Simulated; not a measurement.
Consider the formal exchange of groups at a Zn–C bond: `[CH3][Zn][CH2][CH2][GeH3]` + CH₃SH → `[CH3][Zn][CH2]S` + `C[CH2][GeH3]`.

Program: an electronic-structure code. Geometries: PBE0-D4/def2-TZVP. ΔE: electronic, gas phase. CCSD(T)/CBS adds triple-zeta CCSD(T) − MP2 to the extrapolated MP2 energy (def2 sets, frozen cores). This one scheme is used for every species. Functionals use def2-TZVPP. For Ge outer-core shells are correlated without core-valence functions, which leaves a few kJ/mol of doubt a bond. Scalar relativity is left out up to krypton. Each species was taken in one conformer, which may not be the lowest.

Q: Is it downhill or uphill in electronic energy at CCSD(T)/CBS, and by how much? (Best estimate.)

A: The calculation gave: Downhill: ΔE = -2.5 kcal/mol.

Q: What do these levels give: PBE0-D4, ωB97X-V, B2PLYP, PBE0, HF/def2-TZVPP, CCSD/def2-TZVPP? (An estimate is asked.)

A: the program gave: PBE0-D4 -2.5, ωB97X-V -2.4, B2PLYP -2.9, PBE0 -3.0, HF/def2-TZVPP -4.0, CCSD/def2-TZVPP -2.4 kcal/mol.

Largest T1 diagnostic among the species: 0.013.

In def2-TZVPP, CCSD(T) changes the Hartree–Fock value by +1.9 kcal/mol (the triples alone add +0.2 kcal/mol) and MP2 changes it by +1.9 kcal/mol. The D4 term adds +0.8 kcal/mol with B3LYP and +0.5 kcal/mol with PBE0; it sums over pairs of atoms, weighted by their polarisabilities, and B3LYP, whose exchange is more repulsive, gets the larger term.

B3LYP here is the variant with VWN-RPA as its local correlation; programs differ in this.

Wall times of runs on species here (6 to 15 atoms): PBE0-D4/def2-TZVPP single point (4 runs), 0.35 to 5.5 s each on 2 to 4 threads, plus one NVIDIA H100 GPU for one of the runs; PBE0-D4/def2-TZVP vibrational analysis (3 runs), 7.5 s to 3.3 min each on 2 to 4 threads, plus one NVIDIA H100 GPU for one of the runs. They ran on various AMD EPYC, Arm Neoverse and Intel Xeon processors. The hosts and some GPUs were shared, so the times are rough. The program was a development build.
